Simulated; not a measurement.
Bond length: PBE against PBE0 for 8 species with C–Si bonds (Å; each level at its own relaxed geometries; where no basis is named, def2-TZVP; DFT functionals carry a dispersion term only where D3 is named).

```tsv
species	quantity	PBE
Si(Me)2Cl2 (SMILES C[Si](C)(Cl)Cl), singlet	mean C–Si bond	1.864
Si(Me)4 (SMILES C[Si](C)(C)C), singlet	mean C–Si bond	1.889
SiH(Me)3 (SMILES C[SiH](C)C), singlet	mean C–Si bond	1.886
Si(Me)Cl3, singlet	mean C–Si bond	1.855
disilylmethane, singlet	mean C–Si bond	1.885
SiH2(Me)2 (SMILES C[SiH2]C), singlet	mean C–Si bond	1.884
Si(Me)3(OH) (SMILES C[Si](C)(C)O), singlet	mean C–Si bond	1.880
Si(Me)2 (SMILES C[Si]C), singlet	mean C–Si bond	1.910
```

Task: In which direction, and by how much, should these PBE values differ from PBE0?

Result: Over these rows PBE lies above PBE0 in 8 and below it in 0. Mean signed difference +0.012 Å (median +0.012), mean absolute 0.012 Å. Range: +0.011 (SiH(Me)3 (SMILES C[SiH](C)C), singlet) to +0.013 (Si(Me)Cl3, singlet); nearest: SiH(Me)3 (SMILES C[SiH](C)C), singlet; SiH2(Me)2 (SMILES C[SiH2]C), singlet.

```
species                                            quantity    PBE   PBE0  PBE − PBE0
-------------------------------------------  --------------  -----  -----  ----------
SiH(Me)3 (SMILES C[SiH](C)C), singlet        mean C–Si bond  1.886  1.875      +0.011
SiH2(Me)2 (SMILES C[SiH2]C), singlet         mean C–Si bond  1.884  1.873      +0.011
Si(Me)2Cl2 (SMILES C[Si](C)(Cl)Cl), singlet  mean C–Si bond  1.864  1.852      +0.012
Si(Me)4 (SMILES C[Si](C)(C)C), singlet       mean C–Si bond  1.889  1.878      +0.012
disilylmethane, singlet                      mean C–Si bond  1.885  1.873      +0.012
Si(Me)3(OH) (SMILES C[Si](C)(C)O), singlet   mean C–Si bond  1.880  1.869      +0.012
Si(Me)Cl3, singlet                           mean C–Si bond  1.855  1.842      +0.013
Si(Me)2 (SMILES C[Si]C), singlet             mean C–Si bond  1.910  1.897      +0.013
```

PBE0 is itself an approximate functional, so these are differences between two approximations. How the rows were picked: each rests on the lowest structure that PBE0 found for a species, here main-group singlets alone whose bonds of this kind lie within 0.06 Å of each other, and only if it has the bonds drawn (isomer and cluster sets apart). 8 such values of this class stand on points that pass the checks (modes over 15 cm⁻¹, clear bonding, no singlet with degenerate open orbitals and, where defined, T1 under 0.022 for singlets or 0.03 for open shells and <S²> within 0.1 of the pure value); species with a large T1 in CCSD(T) are not taken. For 8 of them PBE reaches like points (same bonds, angles within 12°, torsions within 30°, angle sums at three-coordinate atoms within 8°) that pass too. All of them are shown. Differences are taken before rounding.
